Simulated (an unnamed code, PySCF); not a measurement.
H4Cl3NSi2 (SMILES [SiH3]N[Si](Cl)(Cl)Cl), singlet, geometry from GFN2-xTB, with bond 7-1 at 2.4 times its length. Base run: CASSCF(4,5)/STO-3G run with PySCF.

PySCF was given this input:
```python
from pyscf import gto, scf, mcscf
import numpy

mol = gto.Mole()
mol.atom = '''
    Si   -2.46401928    0.06592977    1.16770214
    N    -0.90218582    0.75933566    0.78691119
    Si    0.37890062    0.08368695   -0.13423932
    Cl    0.98502239   -1.64711073    0.69356294
    Cl    1.88202365    1.42547464   -0.14478173
    Cl   -0.23301504   -0.29757231   -2.01414339
    H    -1.93054392   -2.95264045    2.87329209
    H    -3.18718147   -0.16609902   -0.08204170
    H    -3.09614201    1.08413367    2.00190447
    H    -0.74650383    1.69033210    1.13607145
'''
mol.basis = 'sto-3g'
mol.verbose = 4
mol.build()

mf = scf.RHF(mol)
mf.kernel()
mc = mcscf.CASSCF(mf, 5, 4)
mc.fix_spin_(ss=0.0)
mc.kernel()
occ = numpy.linalg.eigvalsh(mc.fcisolver.make_rdm1(mc.ci, mc.ncas, mc.nelecas))[::-1]
ss = mc.fcisolver.spin_square(mc.ci, mc.ncas, mc.nelecas)[0]
print('natural occupations', occ.round(4), ' <S^2>', round(ss, 4))
```

Programs used: unnamed code, PySCF; a row that names a program was run with it.

Each row names what was changed in the base input (with any setting that the change needs).

```tsv
change	ΔE vs base (mEh)	natural occupations	<S^2> of the state
base	0.000	1.99 1.14 0.86 0.01 0.00	0.00
active space = 10 electrons, 8 orbitals	___	___	0.00
active space = 8 electrons, 8 orbitals	-29.023	1.99 1.98 1.98 1.14 0.86 0.02 0.02 0.01	0.00
conv_tol = 1e-5	0.011	1.99 1.14 0.86 0.01 0.00	0.00
orbitals = fixed (CASCI); correction = SC-NEVPT2	___	2.00 1.14 0.86 0.00 0.00	0.00
active space = 4 electrons, 6 orbitals	-0.098	1.99 1.14 0.86 0.01 0.00 0.00	0.00
code = unnamed	-8.591	-	-
state_average = 2 states	19.470	-	-
orbitals = fixed (CASCI)	___	2.00 1.14 0.86 0.00 0.00	0.00
code = unnamed; correction = SC-NEVPT2, all electrons	-123.8	-	-
correction = SC-NEVPT2	-119.8	1.99 1.14 0.86 0.01 0.00	0.00
```

Question: Complete the blanks.

Answer: 
- active space = 10 electrons, 8 orbitals, ΔE vs base (mEh): -11.788
- active space = 10 electrons, 8 orbitals, natural occupations: 2.00 2.00 1.99 1.98 1.14 0.86 0.02 0.01
- orbitals = fixed (CASCI); correction = SC-NEVPT2, ΔE vs base (mEh): -117.1
- orbitals = fixed (CASCI), ΔE vs base (mEh): 11.344

Active orbitals are taken around the Fermi level unless the row says otherwise; CASSCF can end in different local minima, and two programs can end on different orbitals. State-averaged rows give the lowest state.
